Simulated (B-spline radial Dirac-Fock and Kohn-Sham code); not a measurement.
**Photoelectron lines of At⁵⁺ at 1780 eV**

System: At⁵⁺ in the configuration [Xe] 4f14 5d10 6s2.

The run's input, task.json:

```json
{"items": [{
  "Z": 85,
  "q": 5,
  "cfg": [[1, 0, 2], [2, 0, 2], [2, 1, 6], [3, 0, 2], [3, 1, 6], [3, 2, 10], [4, 0, 2], [4, 1, 6], [4, 2, 10], [4, 3, 14], [5, 0, 2], [5, 1, 6], [5, 2, 10], [6, 0, 2]],
  "A": 210,
  "rrms": 5.5391,
  "do": ["binding", "quiet", "photo", "scan"],
  "hv": [21.22, 74.5, 80, 200, 227.0, 1350.0, 1780.0, 4370.0, 6000, 12000, 15000, 17479.3, 35400.0, 80000, 90800.0, 105000.0]
}]}
```

Command: `python xray_run.py task.json out`

These are calculated numbers from a radial B-spline solver; the model is Dirac-Hartree-Slater photoionisation with all multipoles and Dirac-Fock thresholds. The asymmetry parameter β is from the dipole term alone. Kinetic energies are from the vacuum level.

The last column is dσ/dΩ = σ/(4π) · [1 + β P₂(cos θ)] at θ = 0° from the polarisation vector of linearly polarised light.

```tsv
subshell	electrons	binding (eV)	kinetic (eV)	σ (kb)	β	dσ/dΩ (kb/sr)
4s	2	1111.3	668.7	22.7	1.76	4.98
4p1/2	2	971.1	808.9	24.6	1.33	4.57
4p3/2	4	823.8	956.2	74.3	1.33	13.8
4d3/2	4	596.9	1183.1	101	1.08	16.7
4d5/2	6	569.4	1210.6	147	1.21	26.0
4f5/2	6	271.3	1508.7	102	1.04	16.6
4f7/2	8	265.0	1515.0	130	1.04	21.1
5s	2	263.7	1516.3	6.44	1.81	1.44
5p1/2	2	211.5	1568.5	6.44	1.60	1.33
5p3/2	4	181.7	1598.3	16.6	1.53	3.35
5d3/2	4	104.5	1675.5	15.4	1.28	2.78
5d5/2	6	100.5	1679.5	21.9	1.36	4.12
6s	2	71.84	1708.2	1.36	1.83	0.306
```

Branching ratios of the spin-orbit partners (statistical value in brackets): 4p 3.02 (2.00), 4d 1.46 (1.50), 4f 1.27 (1.33), 5p 2.58 (2.00), 5d 1.42 (1.50).
